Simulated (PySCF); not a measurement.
All of these have the formula C6H9FO. Level of theory: PySCF 2.14.0, density-fitted response routines, TDDFT PBE0/def2-SVPD, vertical, gas phase, core orbitals frozen in the response. Geometries: GFN2-xTB; one conformer of each isolated species. Triplets are in the Tamm–Dancoff approximation.

**Question.** Rank by computed lowest singlet excitation energy, highest first.
A. `C/C=C(\CC)C(=O)F`
B. `C1[C@@H](CF)[C@@H]2[C@H](C1)O2`
C. `C[C@@H]1C=C(F)[C@@H](C)O1`
D. `CCC1(C(=O)F)CC1`
E. `C([C@@H](CF)OC)C#C`
F. `C=C[C@@H]1CC[C@@H](F)O1`
G. `CC(C)=C(C)C(=O)F`

**Answer.** B (7.46 eV), F (7.04 eV), E (6.75 eV), C (6.22 eV), D (6.03 eV), A (5.24 eV), G (5.03 eV).

```csv
SMILES,S1 (eV),HOMO (eV),gap (eV),T1 (eV),LUMO (eV),f (S1),S1 mainly
FC[C@@H]1CC[C@@H]2O[C@H]12,7.46,-7.82,8.53,7.31,0.72,0.006,H→L (95%)
C=C[C@@H]1CC[C@@H](F)O1,7.04,-7.79,7.77,4.44,-0.02,0.102,H→L (51%)
C#CC[C@@H](CF)OC,6.75,-7.64,8.36,5.46,0.72,0.000,H-1→L (28%)
C[C@@H]1C=C(F)[C@@H](C)O1,6.22,-7.00,7.24,4.45,0.24,0.138,H→L (88%)
CCC1(C(=O)F)CC1,6.03,-8.70,8.19,5.43,-0.51,0.001,H→L (49%)
C/C=C(\CC)C(=O)F,5.24,-7.96,6.25,3.55,-1.71,0.000,H-1→L (96%)
CC(C)=C(C)C(=O)F,5.03,-7.52,5.89,3.27,-1.63,0.003,H-1→L (95%)
```

H and L stand for HOMO and LUMO.

- `FC[C@@H]1CC[C@@H]2O[C@H]12`: Löwdin shares by element: HOMO oxygen 52%, carbon 29% or more (atoms not listed hold the other 19%); LUMO carbon 23% or more, hydrogen 20% or more (atoms not listed hold the other 57%).
- `C=C[C@@H]1CC[C@@H](F)O1`: Löwdin shares by element: HOMO carbon 72% or more, oxygen 7% (atoms not listed hold the other 21%); LUMO carbon 70% or more, hydrogen 12% or more (atoms not listed hold the other 18%).
- `C#CC[C@@H](CF)OC`: Löwdin shares by element: HOMO oxygen 48%, carbon 23% or more (atoms not listed hold the other 29%); LUMO carbon 51% or more (atoms not listed hold the other 49%).
- `C[C@@H]1C=C(F)[C@@H](C)O1`: Löwdin shares by element: HOMO carbon 42% or more, oxygen 20% (atoms not listed hold the other 39%); LUMO carbon 50% or more, fluorine 6%, hydrogen 6% or more (atoms not listed hold the other 37%).
- `CCC1(C(=O)F)CC1`: Löwdin shares by element: HOMO carbon 42% or more, oxygen 30% (atoms not listed hold the other 29%); LUMO carbon 44% or more, oxygen 30%, fluorine 8% (atoms not listed hold the other 18%).
- `C/C=C(\CC)C(=O)F`: Löwdin shares by element: HOMO carbon 66% or more, oxygen 7% (atoms not listed hold the other 27%); LUMO carbon 62% or more, oxygen 19% (atoms not listed hold the other 20%).
- `CC(C)=C(C)C(=O)F`: Löwdin shares by element: HOMO carbon 62% or more, oxygen 10% (atoms not listed hold the other 29%); LUMO carbon 60% or more, oxygen 16% (atoms not listed hold the other 24%).

Time and hardware: 7 timed runs behind this (TDDFT PBE0/def2-SVPD; inputs of 17 atoms) needed 23 s to 2.3 min of wall time each (median 51 s), on one thread of various AMD EPYC, Arm Neoverse and Intel Xeon processors (where recorded). Some hosts were shared with other jobs, which can slow a run.
